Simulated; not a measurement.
Input:

Input:
```yaml
crystal:
  periodic: [false, false, false]
  atoms:
    - {symbol: Ta, position_ang: [-0.00000000, -0.00000000, -0.13492245]}
    - {symbol: C, position_ang: [0.00000000, 0.00000000, 1.64155649]}
basis:
  gaussian:
    orbitals: def2-TZVPD
hamiltonian:
  xc: {name: PBE-QIDH}
magnetization: {spin_polarized: true, initial_magnetization: 3}
correlation: {electrons: outside_noble_gas}
```

Predict the final energy.

-94.61682 Eh (PBE-QIDH/def2-TZVPD). The basis has 80 functions.

The spin state was set by rule; other spins were not relaxed.

The determinant is spin-contaminated: <S^2> is 3.91 against 3.75 for a pure state.
